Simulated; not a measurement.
Isolated molecules relaxed with PBE0-D4/def2-TZVP; ΔE leaves out vibrations. CCSD(T)/CBS adds triple-zeta CCSD(T) − MP2 to the extrapolated MP2 energy (def2 sets, frozen cores). DFT in def2-TZVPP. Elements past krypton have def2 core potentials. For In outer-core shells are correlated without core-valence functions, which leaves a few kJ/mol of doubt a bond. One conformer a species, not always the lowest.

`NC(=S)[SiH2][SiH3]` + `[OH][In]([Cl])[Cl]` → `[SiH3][In]([Cl])[Cl]` + `NC(=S)[SiH2]O`  (redistribution)

| level | ΔE (kcal/mol) |
| --- | --- |
| ωB97X-V | -29.1 |
| ωB97M-V | -31.2 |
| B2PLYP | -30.9 |
| r2SCAN | -30.0 |
| SCS-MP2/def2-TZVPP | -30.4 |
| CCSD/def2-TZVPP | -30.5 |
| SCS-MP2/def2-QZVPP | -30.3 |
| MP2/CBS(def2) | -30.5 |

Task: What does CCSD(T)/CBS give? (An estimate is asked.)

Result: the program gave: -29.0 kcal/mol. The listed levels differ from it by -0.1, -2.2, -1.9, -1.0, -1.4, -1.5, -1.3, -1.5 kcal/mol.

Largest T1 diagnostic among the species: 0.017.

In def2-TZVPP, CCSD(T) changes the Hartree–Fock value by +4.7 kcal/mol (the triples alone add +1.2 kcal/mol) and MP2 changes it by +3.2 kcal/mol. The D4 term adds +1.1 kcal/mol with B3LYP and +0.6 kcal/mol with PBE0; it sums over pairs of atoms, weighted by their polarisabilities, and B3LYP, whose exchange is more repulsive, gets the larger term. From PBE to PBE0 (25 % exact exchange), in def2-TZVPP and without D4, ΔE moves by −1.9 kcal/mol.

CCSD(T)/CBS has its own doubt, a few kJ/mol and more with outer-core shells, so smaller differences from it don't rank the levels.

B3LYP here is the variant with VWN-RPA as its local correlation; programs differ in this.

Wall times of runs on species here (5 to 12 atoms): PBE0-D4/def2-TZVPP single point (4 runs), 1.8 to 4.8 s each; B97M-V/def2-TZVPP single point (3 runs), 8.5 to 12 s each; PBE0-D4/def2-TZVP relaxation (4 runs), 24 to 67 s each; PBE0-D4/def2-TZVP vibrational analysis (3 runs), 96 s to 3.4 min each. They ran on 2 to 4 threads of Arm Neoverse V1 or Intel Xeon Platinum 8581C (where recorded). Some hosts were shared with other jobs. The program was a development build.
